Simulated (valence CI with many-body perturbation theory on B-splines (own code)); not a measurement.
Rf LVI: fill in the table

Method: configuration interaction combined with many-body perturbation theory (CI+MBPT): three valence electrons over a frozen Dirac-Fock core [Kr] 4d10, a basis of 7 s, 7 p, 7 d, 7 f, 4 g, 2 h functions for each j, with the one-electron correlation potential Σ1 (screened to all orders), the two-electron term Σ2, the three-electron term Σ3, Breit, model QED; selected single and double excitations, second order for the rest, scaled by the run's own slope (own B-spline code, finite nucleus).

No measured spectrum was set against this ion. As an estimate, large intervals hold to a few tenths of a per cent, small ones and those within an open d or f shell to about a per cent. The list stops below the first excitations out of the core. The start configuration was taken from a lighter ion of the sequence.

| Level | E (eV) |
| --- | --- |
| (4f5/2^3) J=9/2 | 0.000 |
| (4f5/2^3) J=3/2 | 8.956 |
| (4f5/2^3) J=5/2 | ? |
| (4f5/2^2 4f7/2) J=11/2 [a] | 27.487 |
| (4f5/2^2 4f7/2) J=9/2 [a] | 32.063 |
| (4f5/2^2 4f7/2) J=13/2 | 35.361 |
| (4f5/2^2 4f7/2) J=5/2 [a] | 35.552 |
| (4f5/2^2 4f7/2) J=3/2 [a] | ? |
| (4f5/2^2 4f7/2) J=7/2 [a] | 35.983 |
| (4f5/2^2 4f7/2) J=15/2 | 39.483 |
| (4f5/2^2 4f7/2) J=7/2 [b] | 40.160 |
| (4f5/2^2 4f7/2) J=5/2 [b] | 42.679 |
| (4f5/2^2 4f7/2) J=1/2 | 42.695 |
| (4f5/2^2 4f7/2) J=3/2 [b] | ? |
| (4f5/2^2 4f7/2) J=11/2 [b] | 43.070 |
| (4f5/2^2 4f7/2) J=9/2 [b] | ? |
| (4f5/2 4f7/2^2) J=13/2 [a] | 58.550 |
| (4f5/2^2 4f7/2) J=7/2 [c] | ? |
| (4f5/2 4f7/2^2) J=9/2 [a] | 63.247 |
| (4f5/2 4f7/2^2) J=15/2 | ? |

Levels are named by their leading jj configuration (3d3/2^4 stands for four electrons in 3d with j = 3/2), which in mixed levels can hold well under half, so a name can repeat and another be missing. Letters in brackets count levels of one name in rising energy.

Question: The levels stand in rising order. What does the calculation give for the missing energies?

Answer: (4f5/2^3) J=5/2 14.802; (4f5/2^2 4f7/2) J=3/2 [a] 35.894; (4f5/2^2 4f7/2) J=3/2 [b] 42.818; (4f5/2^2 4f7/2) J=9/2 [b] 46.498; (4f5/2^2 4f7/2) J=7/2 [c] 60.007; (4f5/2 4f7/2^2) J=15/2 64.405.

The calculation behind this took 54 s of wall time on one thread of Intel Xeon at 2.3 GHz. The host was shared with other jobs, which can slow a run.
